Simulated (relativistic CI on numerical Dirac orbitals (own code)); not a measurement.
Computed by Dirac-Coulomb-Breit CI, orbitals from a KLI potential per configuration, model QED, unscaled Slater integrals (own radial code, finite nucleus).

The strongest absorption lines from the ground level of an ion, among the configurations computed and to levels below about 1080 eV (vacuum wavelength in nm, gf): 1.8593 (0.064), 1.9080 (5.5), 1.9255 (3.2), 2.0276 (0.98), 2.1716 (0.22), 2.1751 (0.32), 2.1981 (0.27), 2.2152 (0.054).

Which ion is it?
A. Og⁸¹⁺
B. Og⁷⁷⁺
C. Rf⁶⁵⁺
D. Og⁷⁹⁺

D. Og⁷⁹⁺ has 39 electrons and the ground level 4s2 4p6 4d3 2D_3/2; the strongest line goes to 4s2 4p6 4d2 4f 2F°_5/2. The pattern of lines fixes the number of electrons, and along that sequence the line energies rise steadily with the charge (about as its square where n changes within one kind of shell, about linearly where n is kept but much faster in heavy ions where fine structure, which grows about as Z⁴, sets the gap, and irregularly where shells cross), which fixes Z. Configurations outside the model, such as inner-shell arrays, can give stronger lines. At this charge energies of transitions that change n are usually good to better than 1 %, and those within a shell (Δn = 0) to a few per cent.

LS names give the leading component of a level, which can be under half, so a name can repeat, a term be missing and a line seem to break the LS rules.

The run behind this took 1.5 s of wall time on one thread of Arm Neoverse V2. The host was shared with other jobs, which can slow a run.
